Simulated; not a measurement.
All-electron atom: a nucleus of charge 115.75 with 115 electrons in [Rn] 5f14 6d10 7s2 7p3.

All-electron calculation, scalar-relativistic Kohn-Sham, PBE, spin-polarised, spherical densities, finite nucleus; open shells are filled with parallel spins first (spin-orbit coupling, left out, can overturn this in heavy ions); Fermi nuclear charge, rms radius 6.1 fm (estimated from 0.836 A^(1/3) + 0.57 fm). Program: a radial shooting solver on a logarithmic mesh with Libxc functionals.

Energy parts (eV):
part                       energy
total                 -1396997.87
kinetic                1908624.99
electron-nucleus      -3775481.85
Hartree                 489661.45
exchange-correlation    -19802.45

Orbitals (lengths in bohr, moments of r in powers of bohr; <r^-3> diverges for s and p1/2):
orbital  occ.  eigenvalue (eV)  <r^-3>      <r^4>       <r>
1s up       1        -210711.0       -  4.991e-08  0.009174
1s down     1        -210711.0       -  4.991e-08  0.009174
2s up       1        -43649.59       -  5.919e-06   0.03859
2s down     1        -43649.58       -  5.919e-06   0.03859
2p up       3        -31946.24  136800  7.785e-06   0.03978
2p down     3        -31946.22  136800  7.785e-06   0.03978
3s up       1        -11807.04       -  0.0002129    0.1013
3s down     1        -11807.03       -  0.0002129    0.1013
3p up       3        -8700.445   36550  0.0003365    0.1121
3p down     3        -8700.429   36550  0.0003365    0.1121
3d up       5        -6947.574    3037  0.0002755    0.1040
3d down     5        -6947.560    3037  0.0002755    0.1040
4s up       1        -3441.626       -   0.003953    0.2159
4s down     1        -3441.605       -   0.003953    0.2159
4p up       3        -2438.214   10770   0.006749    0.2455
4p down     3        -2438.191   10770   0.006749    0.2455
4d up       5        -1772.466   848.0   0.008243    0.2538
4d down     5        -1772.443   848.0   0.008243    0.2538
4f up       7        -1172.274   199.0   0.007327    0.2400
4f down     7        -1172.252   199.0   0.007326    0.2400
5s up       1        -933.1608       -    0.05562    0.4235
5s down     1        -933.1187       -    0.05562    0.4235
5p up       3        -596.3363    3158     0.1054    0.4947
5p down     3        -596.2984    3158     0.1054    0.4947
5d up       5        -350.5601   222.4     0.1764    0.5553
5d down     5        -350.5121   222.4     0.1764    0.5552
6s up       1        -192.9726       -     0.8801    0.8462
6s down     1        -192.8618       -     0.8802    0.8463
5f up       7        -128.0015   39.98     0.3698    0.6438
5f down     7        -127.9350   39.99     0.3696    0.6437
6p up       3         -97.9142   692.8      2.221     1.057
6p down     3         -97.8152   693.1      2.205     1.056
6d up       5         -31.0131   32.25      8.512     1.425
6d down     5         -30.6047   32.94      7.995     1.409
7s up       1         -26.7679       -      28.11     1.978
7s down     1         -25.5002       -      26.57     1.949
7p up       3         -10.6338   70.52      138.7     2.895
7p down     0          -8.7322   72.04      143.7     2.903

The highest occupied level is 7p up at -10.634 eV. The density falls to 0.001 e/bohr^3 at r = 4.57 bohr. The electron density at the nucleus is 5.793e+07 e/bohr^3 (large components only). Spin moment in Bohr magnetons: 3. Summed over all electrons, <r^2> = 83.62 bohr^2, which gives a Langevin (diamagnetic) susceptibility term of -66.2 x 10^-6 cm^3/mol. The spin density at the nucleus is -201.6 e/bohr^3 (1s -6.4, 2s 3.2, 3s 1.9, 4s 0.4, 5s 1.8, 6s 2.2, 7s -204.7).

The run behind this took 0.29 s of wall time on one thread (processor not recorded).
